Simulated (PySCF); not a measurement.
F₂OS, charge +1, doublet, at a GFN2-xTB geometry (a state made from the parent by changing its charge; the spin is typed, not shown lowest). Base run: MP2/STO-3G (PySCF).

Here is a job for PySCF.
```python
from pyscf import gto, scf, mp

mol = gto.Mole()
mol.atom = '''
    O     1.41277745   -0.15274416   -0.32845099
    S     0.17532783   -0.00614867    0.32891486
    F    -0.66462846    1.26381023   -0.18763295
    F    -0.90286763   -1.11710668   -0.10514814
'''
mol.basis = 'sto-3g'
mol.charge = 1
mol.spin = 1
mol.verbose = 5
mol.build()

mf = scf.UHF(mol)
mf.kernel()

pt = mp.MP2(mf)
pt.kernel()
print('E(MP2) = %.10f' % pt.e_tot)
```

Variants of this job, named by their change:

```
change                        ΔE vs base (eV)  SCF-reference <S^2>  SCF cycles        outcome
----------------------------  ---------------  -------------------  ----------  -------------
base                                     0.00                0.789          17      converged
charge = 2; multiplicity = 3            18.23                2.220          20      converged
charge = 1; multiplicity = 4             6.94                3.824          18      converged
charge = 3; multiplicity = 2            46.75                1.520          39      converged
charge = 2; multiplicity = 1            17.76                0.000          14      converged
charge = 1; multiplicity = 6                -                    -          50  not converged
charge = 0; multiplicity = 1            -6.13                0.000          10      converged
```

Open shells are given as the SCF converged; they aren't shown to be the lowest states, and a large step between rows can be another state.

All states are at the same geometry, so the differences are vertical. Another spin state of an ion may lie lower. Anions depend strongly on diffuse functions, and one that lies above the neutral species isn't bound at this level. A row whose <S^2> is well above S(S+1) is a mixture of spin states.
